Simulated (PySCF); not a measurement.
**Relaxation of singlet AcOF**

Method: PBE0/[Ac Stuttgart RSC 1997 with ECP60, O def2-SVP, F def2-SVP], scalar-relativistic core potentials, density fitting, no spin–orbit coupling, PySCF. A (50,194) grid was used.

A hand-made linear start, of C∞v symmetry, held to at least that symmetry:

```xyz
3
charge 0 multiplicity 1, angstrom
Ac    0.0000    0.0000   -0.0531
O     0.0000    0.0000   -2.1531
F     0.0000    0.0000    2.4469
```

Q: What does it relax to?

A: It ends at C∞v with Ac–F 2.272 Å, Ac–O 1.965 Å; F–Ac–O 180.0° (after a last refinement on a finer grid). A frequency run shows 2 imaginary modes (one degenerate set), down to 127i cm⁻¹, so it is a higher-order saddle point. Other isomers or separated fragments may lie lower.

Q: How much energy is released, and in how many steps?

A: 51.7 kJ/mol in 5 steps.

With an element this heavy the missing spin–orbit coupling can shift these numbers.

The relaxation took about 70 core-seconds on a shared host.
